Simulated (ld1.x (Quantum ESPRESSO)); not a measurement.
**PBE PAW dataset for rubidium (Rb), scalar-relativistic all-electron reference.**

ld1.x (Quantum ESPRESSO) 7.5 was run on this input:

```
&input
   title='Rb', zed=37., rel=1, dft='PBE', iswitch=3,
   config='[Kr] 4d0 5s0.5 5p0',
   nld=3, rlderiv=4.90, eminld=-2.0, emaxld=5.0, deld=0.02
 /
 &inputp
   pseudotype=3, lpaw=.true., tm=.true., lloc=-2, rcloc=2.95,
   nlcc=.true., new_core_ps=.true., rcore=2.30,
   which_augfun='BESSEL', rmatch_augfun=2.90,
   file_pseudopw='Rb.UPF', file_wfcaegen='ae.wfc', file_wfcncgen='nc.wfc', file_beta='beta', file_chi='chi', file_wfcusgen='us.wfc'
 /
6
5S  1  0   0.50   0.00  2.85  3.85  0.0
5S  1  0   0.00   3.25  2.85  3.85  0.0
5P  2  1   0.00   0.00  3.05  3.60  0.0
5P  2  1   0.00   1.35  3.05  3.60  0.0
4D  3  2   0.00   0.00  3.35  4.50  0.0
4D  3  2   0.00   0.65  3.35  4.50  0.0
 &test
   configts(1)='4d0 5s0.5 5p0'
 /
```

Command:

```bash
ld1.x < Rb.in > Rb.out
```

Resulting log (shortened: banner, matrices, multipoles, cross overlaps and the repeated all-electron block are left out):

```
[... start of the log left out ...]
     s(3D/3D) =  1.000000  <r> =   0.5253  <r2> =    0.3382  r(max) =   0.3922
     s(4D/4D) =  1.000000  <r> =   5.2034  <r2> =   34.5064  r(max) =   3.4959
     s(5S/5S) =  1.000000  <r> =   4.7824  <r2> =   26.0964  r(max) =   4.0112
     s(5P/5P) =  1.000000  <r> =   6.5053  <r2> =   48.2159  r(max) =   5.5516

     ------------------------ End of All-electron run ------------------------

     --------------------- Generating PAW atomic setup --------------------

      Generating local potential from pseudized AE potential:
      Matching radius rcloc =   2.9500
      Enforcing V''(0)=0 (lloc=-2)

      Local pseudo, rcloc= 2.972 Estimated cut-off energy=     3.70 Ry

      Computing core charge for nlcc:

       r > 2.31 : true rho core
      Core charge pseudized with two Bessel functions
      Integrated core pseudo-charge :   9.75
      Wfc-us  5S rcutus= 3.816  Estimated cut-off energy=     8.41 Ry
      Wfc-us  5S rcutus= 3.816  Estimated cut-off energy=     3.71 Ry
      Wfc-us  5P rcutus= 3.629  Estimated cut-off energy=    12.66 Ry
      Wfc-us  5P rcutus= 3.629  Estimated cut-off energy=     7.59 Ry
      Wfc-us  4D rcutus= 4.545  Estimated cut-off energy=     5.42 Ry
      Wfc-us  4D rcutus= 4.545  Estimated cut-off energy=     5.02 Ry

     Required augmentation: BESSEL   radius:    2.900000
     Suggested rho cutoff for augmentation:  11.53 Ry

 %%%%%%%%%%%%%%%%%%%%%%%%%%%%%%%%%%%%%%%%%%%%%%%%%%%%%%%%%%%%%%%%%%%%%%%%%%%%%%
     Error in routine new_paw_hamiltonian (1):
     negative rho
 %%%%%%%%%%%%%%%%%%%%%%%%%%%%%%%%%%%%%%%%%%%%%%%%%%%%%%%%%%%%%%%%%%%%%%%%%%%%%%

     stopping ...
```

The run stopped because the spherical valence density built from the smooth waves and the augmentation charge turned negative at some radius.

The run took about 0.72 s on one core of a shared server CPU.
